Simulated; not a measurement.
Consider the formal exchange of groups at a Ge–C bond: `[SiH3][GeH2][CH2]S` + `C#C` → `C#[C][GeH2][SiH3]` + CH₃SH.

Program: an electronic-structure code. Geometries: PBE0-D4/def2-TZVP. ΔE: electronic, gas phase. CCSD(T)/CBS is the MP2 limit (def2-TZVPP, def2-QZVPP) plus CCSD(T) − MP2 in def2-TZVPP, frozen cores. This one scheme is used for every species. DFT in def2-TZVPP. B3LYP here is the variant with VWN-RPA as its local correlation; programs differ in this. For Ge outer-core shells are correlated without core-valence functions, which leaves a few kJ/mol of doubt a bond. Scalar relativity is left out up to krypton. Each species was taken in one conformer, which may not be the lowest.

```csv
level,ΔE (kJ/mol),difference from CCSD(T)/CBS
PBE-D4,-30.5,-0.3
r2SCAN-D4,-34.2,-4.0
PBE0-D4,-32.4,-2.2
B3LYP-D4,-32.9,-2.7
ωB97X-V,-33.9,-3.7
PBE,-35.6,-5.4
r2SCAN,-35.5,-5.3
HF/def2-QZVPP,-50.0,-19.8
MP2/def2-QZVPP,-31.7,-1.5
SCS-MP2/def2-QZVPP,-35.7,-5.5
CCSD(T)/CBS,-30.2,0
```

Largest T1 diagnostic among the species: 0.013.

In def2-TZVPP, CCSD(T) changes the Hartree–Fock value by +15.4 kJ/mol (the triples alone add +1.8 kJ/mol) and MP2 changes it by +15.8 kJ/mol. The D4 term adds +8.3 kJ/mol with B3LYP and +4.6 kJ/mol with PBE0; it sums over pairs of atoms, weighted by their polarisabilities, and B3LYP, whose exchange is more repulsive, gets the larger term.

CCSD(T)/CBS has its own doubt, a few kJ/mol and more with outer-core shells, so smaller differences from it don't rank the levels.

Wall-clock times of runs on species here (4 to 12 atoms): PBE-D4/def2-TZVPP single point (4 runs), 0.4 to 2.7 s each; r2SCAN-D4/def2-TZVPP single point (4 runs), 0.65 to 5.5 s each; PBE0-D4/def2-TZVP relaxation (4 runs), 2.4 to 30 s each; CCSD(T)/def2-TZVPP single point (4 runs), 1.1 s to 3.5 min each. They ran on 2 to 4 threads of various Arm Neoverse and Intel Xeon processors (where recorded). Some hosts were shared, so the times are rough. The program was a development build.
